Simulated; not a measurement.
A geometry optimisation was started from the structure below. [H3Si2]+ (intended: bonds Si1–Si2, Si1–H3, Si2–H4, Si2–H5), torsions set: H3-Si1-Si2-H4 = -60 deg.

```xyz
5

Si     1.3937    -0.9177     0.3558
Si    -0.6417     0.1485     0.1434
H      2.2994     0.1563    -0.1738
H     -1.5766     1.2548     0.4474
H     -1.4749    -0.6419    -0.7728
```
Charge +1, spin multiplicity 1.

Method: PBE/def2-TZVP, restricted.

After 17 energy evaluations the energy has fallen by 69.5 kJ/mol and it rearranges. Against the intended bonding: Newly counted as bonds: Si2–H3 (2.96 → 1.73 Å). The end point (Cs): minimum.

Final geometry:
Bond lengths (Å): Si1–Si2 2.294, Si1–H3 1.751, Si2–H3 1.726, Si2–H4 1.494, Si2–H5 1.494; angles (°): Si2–Si1–H3 48.2, Si1–Si2–H3 49.2, Si1–Si2–H4 120.2, Si1–Si2–H5 120.2, H3–Si2–H4 102.6, H3–Si2–H5 102.6, H4–Si2–H5 116.7, Si1–H3–Si2 82.6.

Bonds are judged by distance (1.2 times the sum of covalent radii, 1.32 for bridging hydrogen, 1.5 where pieces are held stiffly; atoms across a flat four-ring of two O, N, S or halogen bridges, and doubly bridged s-block atoms, are not joined).
